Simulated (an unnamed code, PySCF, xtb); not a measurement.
Gas-phase reaction R1 + R2 → P1, each structure at its B3LYP-D3(BJ)/def2-SVP stationary point, reached from a drawn start (curvature not checked).
P1, CH3F3O4S (SMILES O.O=S(=O)(O)C(F)(F)F) (charge 0, multiplicity 1):
```xyz
12

H      1.2316    -0.3554    -0.9154
O      0.8434     0.5611    -1.1502
S      0.1639     1.1470     0.1596
O      0.7801     0.5479     1.3466
O     -0.0264     2.5712     0.0152
C     -1.5154     0.3337     0.0277
F     -2.2343     0.6261     1.1000
F     -2.1474     0.7371    -1.0610
F     -1.3424    -0.9957    -0.0333
O      1.6631    -1.6590    -0.1345
H      0.9225    -2.2826    -0.0975
H      1.6614    -1.2315     0.7430
```
R1: CHF3O3S (SMILES O=S(=O)(O)C(F)(F)F), charge 0, multiplicity 1.
R2, H2O (SMILES O) (charge 0, multiplicity 1):
```xyz
3

O      0.000     0.000     0.401
H      0.000     0.757    -0.200
H      0.000    -0.757    -0.200
```

P less R. No zero-point or thermal terms. One arrangement of each flexible species, with no search for the lowest. No counterpoise correction.

Codes used: unnamed code (Gaussian orbitals); PySCF for the D3/D4 terms; xtb for the GFN methods. Each number belongs to the level named beside it.

Q: One of these levels gives -49.8 kJ/mol for the reaction energy. Which?
A) GFN2-xTB
B) BLYP-D3(BJ)/def2-TZVPPD
C) B3LYP/def2-TZVPPD

A: B, BLYP-D3(BJ)/def2-TZVPPD. The others give -62.6 (GFN2-xTB), -43.1 (B3LYP/def2-TZVPPD)

The unnamed code is an electronic-structure program.
